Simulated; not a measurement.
Results of a calculation; reference values are marked as such.
Ac3+, configuration [Xe] 4f14 5d10 6s1 6p6 7s1 (not the ground configuration). Code: a radial shooting solver on a logarithmic mesh with Libxc functionals. Model: Dirac Kohn-Sham, PBE, spin-unpolarised, spherical densities, finite nucleus; Fermi nuclear charge, rms radius 5.6697 fm.

Normalised radial functions P(r) = r R(r) (large component), r in bohr:

r,5d5/2,6s1/2,6p3/2
0.003141,0.0003,0.1095,0.0085
0.004291,0.0008,0.1201,0.0145
0.005862,0.0018,0.1229,0.0243
0.008009,0.0042,0.1119,0.0397
0.01094,0.0097,0.0798,0.0623
0.01495,0.0215,0.0214,0.0926
0.02042,0.0459,-0.0602,0.1269
0.0279,0.0924,-0.1444,0.1533
0.03811,0.1717,-0.1863,0.1491
0.05207,0.2859,-0.1296,0.0860
0.07113,0.4051,0.0415,-0.0433
0.09718,0.4428,0.2283,-0.1822
0.1328,0.2746,0.2245,-0.2006
0.1814,-0.1365,-0.0656,-0.0067
0.2478,-0.5631,-0.3554,0.2582
0.3385,-0.5711,-0.1867,0.2512
0.4625,0.0279,0.3484,-0.1307
0.6318,0.8274,0.5079,-0.4564
0.8631,1.1811,-0.0836,-0.2319
1.179,0.9152,-0.8074,0.4057
1.611,0.4355,-0.9348,0.8389
2.201,0.1231,-0.5454,0.7396
3.007,0.0183,-0.1694,0.3639
4.107,0.0012,-0.0255,0.0973
5.611,0.0000,-0.0015,0.0122
7.666,0.0000,0.0000,0.0005
10.47,0.0000,0.0000,0.0000

5d5/2: eigenvalue -105.16 eV, 2 radial nodes at r = 0.166, 0.457 bohr, <r> = 0.970 bohr, 90 % of the charge inside 1.42 bohr. 6s1/2: eigenvalue -66.581 eV, 5 radial nodes at r = 0.0163, 0.0667, 0.172, 0.380, 0.836 bohr, <r> = 1.57 bohr, 90 % of the charge inside 2.22 bohr. 6p3/2: eigenvalue -43.194 eV, 4 radial nodes at r = 0.0649, 0.183, 0.423, 0.975 bohr, <r> = 1.94 bohr, 90 % of the charge inside 2.76 bohr.

Time and hardware: the run behind this needed 0.21 s (wall time) on one thread (processor not recorded).
